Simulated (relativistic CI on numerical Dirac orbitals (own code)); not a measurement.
# Sensitivity of the levels of Hs²⁺ to α and to the nuclear radius

Method of calculation: Dirac-Coulomb-Breit CI, KLI orbitals optimised for each configuration, valence Slater integrals scaled by 0.85, P86 correlation energy added to each configuration, derivatives by finite differences, QED left out (own radial code, finite nucleus).

CI space (outside the closed core [Rn] 5f14): 6d5.7s, 6d4.7s2, 6d6, 6d5.7p, 6d3.7s2.7p, 6d5.7d. Levels of other configurations are missing.

With x = (α/α₀)² − 1 an excitation energy changes as ω = ω₀ + qx; K = 2q/ω₀ is the relative enhancement. Terms are leading LS components, so labels can repeat. The field-shift factor is F = δν/δ⟨r²⟩ for the transition from the lowest level.

Lowest level 6d5.7s 7S_3.

| Level | ω₀ (cm⁻¹) | q (cm⁻¹) | K | F (GHz/fm²) |
| --- | --- | --- | --- | --- |
| 6d4.7s2 3P_0 | 5012.9 | -86840 | -34.6 | 450 |
| 6d4.7s2 5D_1 | 12626.2 | -61060 | -9.67 | 369 |
| 6d5.7s 5D_2 | 13078.7 | -4169 | -0.638 | -7.41 |
| 6d5.7s 5D_3 | 14848.0 | -1399 | -0.188 | -0.774 |
| 6d4.7s2 5D_2 | 17184.4 | -37110 | -4.32 | 217 |
| 6d5.7s 5D_4 | 17523.5 | 10940 | 1.25 | -51.2 |
| 6d4.7s2 5D_3 | 18344.6 | -41210 | -4.49 | 254 |
| 6d4.7s2 5D_0 | 22789.9 | -36910 | -3.24 | 280 |
| 6d5.7s 5G_4 | 23405.8 | -13600 | -1.16 | 88.3 |
| 6d5.7s 5G_2 | 23512.7 | -2660 | -0.226 | 19.4 |
| 6d6 3F_4 | 24227.6 | -2878 | -0.238 | -20.6 |
| 6d5.7s 3D_1 | 24964.6 | -6897 | -0.553 | 58.7 |
| 6d5.7s 5G_6 | 25048.1 | 5373 | 0.429 | -19 |

For a near-neutral ion this model can misplace configurations by up to about 10,000 cm⁻¹ (more where the count of f electrons changes) and terms by 10 to 25 % of their spread. Rates follow the energies as ν³ (E1, M1) or ν⁵ (E2), so they and the lifetimes can be off by large factors. The fine structure of a lone outer electron comes out too small, for d and f at times inverted, and misplaced configurations move strength between like terms.
